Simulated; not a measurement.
`CCB1CC1` + `[AlH2]/[CH]=C/B[SiH3]` → `[SiH3]BB1CC1` + `CC/C=[CH]/[AlH2]`  (redistribution)

Program: an electronic-structure code. Geometries: PBE0-D4/def2-TZVP. ΔE: electronic, gas phase. CCSD(T)/CBS adds triple-zeta CCSD(T) − MP2 to the extrapolated MP2 energy (def2 sets, frozen cores). Double bonds are as drawn, so ΔE can hold a change between cis and trans. Functionals use def2-TZVPP. B3LYP here is the variant with VWN-RPA as its local correlation; programs differ in this. Each species was taken in one conformer, which may not be the lowest.

```csv
level,ΔE (kcal/mol),difference from CCSD(T)/CBS
PBE-D4,-4.8,-4.6
r2SCAN-D4,-4.4,-4.2
B3LYP-D4,-1.5,-1.3
PBE,-4.6,-4.4
r2SCAN,-4.3,-4.1
B3LYP,-1.3,-1.1
MP2/def2-TZVPP,0.6,0.8
CCSD(T)/def2-TZVPP,0.0,0.2
HF/def2-QZVPP,3.8,4.0
MP2/CBS(def2),0.4,0.6
CCSD(T)/CBS,-0.2,0
```

Largest T1 diagnostic among the species: 0.016.

From PBE to PBE0 (25 % exact exchange), in def2-TZVPP and without D4, ΔE moves by +2.1 kcal/mol. In def2-TZVPP, CCSD(T) changes the Hartree–Fock value by −3.8 kcal/mol (the triples alone add −0.7 kcal/mol) and MP2 changes it by −3.1 kcal/mol.

CCSD(T)/CBS has its own doubt, a few kJ/mol and more with outer-core shells, so smaller differences from it don't rank the levels.

Wall-clock times of runs on species here (13 to 14 atoms): PBE-D4/def2-TZVPP single point (4 runs), 2.1 to 3.2 s each; CCSD(T)/def2-TZVPP single point (4 runs), 50 s to 3.8 min each. They ran on 4 threads of various AMD EPYC and Arm Neoverse processors. The hosts were shared with other jobs. The program was a development build.
